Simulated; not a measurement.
A structure relaxed at r2SCAN-D4/def2-SVP, charge 0, quintet:

```
atom    x (Å)    y (Å)    z (Å)
  C1  -0.0144  -0.8426   2.6381
  C2   0.4231  -2.1153   1.9163
  C3  -0.0803   2.2753  -1.7469
  C4   0.9658   1.2915  -2.2676
  F5  -2.2424  -0.3001   0.9013
  F6  -0.7161  -1.0459  -2.0677
 Fe7  -0.7193  -0.3270  -0.2785
  N8   0.1438   0.3386   1.7798
  N9  -0.3862  -2.2906   0.7179
 N10  -1.2738   1.5409  -1.3477
 N11   1.3391   0.3081  -1.2427
 H12   1.0352   0.8090   1.9317
 H13  -0.6182   0.9905   1.9616
 H14   0.5296  -0.7578   3.5980
 H15  -1.0908  -0.9261   2.8523
 H16   1.4822  -2.0268   1.6101
 H17   0.3624  -2.9641   2.6294
 H18  -1.3806  -2.3611   0.9530
 H19  -0.1121  -3.0919   0.1524
 H20  -1.6664   1.0206  -2.1373
 H21  -1.9977   2.1287  -0.9381
 H22  -0.2649   3.0430  -2.5276
 H23   0.3141   2.8042  -0.8594
 H24   0.5156   0.7275  -3.0992
 H25   1.8335   1.8536  -2.6608
 H26   2.2268   0.5335  -0.7953
 H27   1.3920  -0.6156  -1.6733
```

Problem. Give its formula, name or SMILES.

Solution. cis-FeF2(en)2 (C4H16F2FeN4).

Problem. Summarise the bond lengths by kind (pairs closer than 1.2 times the sum of covalent radii, bridged metal pairs left out).

Solution. 4 × C–N 1.46 to 1.47 Å; 4 × Fe–N 2.22 to 2.36 Å; 2 × F–Fe 1.93 Å; 2 × C–C 1.53 Å; 8 × H–N 1.02 Å; 8 × C–H 1.10 to 1.11 Å. The metal has 6 neighbours: F 1.93 Å, F 1.93 Å, N 2.33 Å, N 2.23 Å, N 2.22 Å, N 2.36 Å.

Another isomer (quintet) lies 0.40 eV lower at PBE0-D4/def2-TZVP; other spin states weren't run for this one.

Time and hardware: the r2SCAN-D4/def2-SVP relaxation behind this (27 atoms in its input) needed 1.8 min of wall time on one NVIDIA H100 GPU, with 2 threads of AMD EPYC 7R13. The command was `dft run in.yaml --threads 2 --pin off --events-out ev --progress --plain --max-ram 22528MiB --backend cuda --devices 0, --max-vram 18GiB`. The host and GPU were shared with other jobs. The program was a development build.
